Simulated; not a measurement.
C3H12AsGa, charge +1, doublet, at the geometry of the source list (a state made from the parent by changing its charge; the spin is typed, not shown lowest); R2SCAN/3-21G.

Here is a job for the program.
Input:
```yaml
crystal:
  periodic: [false, false, false]
  atoms:
    - {symbol: Ga, position_ang: [-0.54990000, 0.39840000, 0.51300000]}
    - {symbol: C, position_ang: [0.12500000, 2.23830000, -0.06980000]}
    - {symbol: H, position_ang: [0.98540000, 2.14620000, -0.74050000]}
    - {symbol: H, position_ang: [0.44240000, 2.84140000, 0.78660000]}
    - {symbol: H, position_ang: [-0.64780000, 2.80210000, -0.60220000]}
    - {symbol: C, position_ang: [0.22780000, -0.49340000, 2.18020000]}
    - {symbol: H, position_ang: [0.59520000, 0.24510000, 2.89970000]}
    - {symbol: H, position_ang: [1.06950000, -1.14340000, 1.91950000]}
    - {symbol: H, position_ang: [-0.51690000, -1.11110000, 2.69180000]}
    - {symbol: C, position_ang: [-2.14280000, -0.44760000, -0.45040000]}
    - {symbol: H, position_ang: [-2.88170000, 0.30630000, -0.74000000]}
    - {symbol: H, position_ang: [-2.65240000, -1.18480000, 0.17830000]}
    - {symbol: H, position_ang: [-1.82330000, -0.95790000, -1.36510000]}
    - {symbol: As, position_ang: [1.53560000, -1.08990000, -1.39220000]}
    - {symbol: H, position_ang: [2.21200000, -0.51120000, -2.59660000]}
    - {symbol: H, position_ang: [1.19220000, -2.30060000, -2.20100000]}
    - {symbol: H, position_ang: [2.82980000, -1.73790000, -1.01120000]}
basis:
  gaussian:
    orbitals: 3-21G.json
hamiltonian:
  xc: r2scan
total_charge: 1
magnetization: {spin_polarized: true, initial_magnetization: 1}
```
The basis file holds 3-21G in the JSON format of the Basis Set Exchange.

Output, abridged:

```
Functional definition: r2SCAN
1251 factors; their error is unknown
mean field evaluation 1: about -115922.6574 eV, gradient 6.3e1 eV
mean field evaluation 2: about -115828.3535 eV, gradient 1.0e2 eV
mean field evaluation 4: about -115942.5537 eV, gradient 9.9e0 eV
mean field evaluation 8: about -115942.8064 eV, gradient 8.2e0 eV
mean field evaluation 16: about -115943.1559 eV, gradient 3.6e-2 eV
mean field evaluation 32: about -115943.1532 eV, gradient 1.6e-3 eV
mean field evaluation 64: about -115943.1216 eV, gradient 3.7e-1 eV
a density is far from that of the atoms, so the factors are made again for it
1096 factors; integrals over basis functions are off by at most 9.0e-5 eV
mean field evaluation 96: about -115943.1535 eV, gradient 1.6e-4 eV
mean field evaluation 128: about -115943.1533 eV, gradient 1.0e-3 eV
mean field evaluation 160: about -115943.0953 eV, gradient 2.2e-1 eV
mean field -115943.15346022 eV, -4260.8323005712 hartree, gradient 1.5e-5 eV, S^2 0.755389; 7 other end points of the search recorded, 0 dependent functions left out
reference -115943.15347286 eV, -4260.8323010356 hartree; 47, 46 occupied and 50, 51 virtual orbitals, 1096 factors
Total energy: -115943.15347286 eV, -4260.8323010356 hartree
```
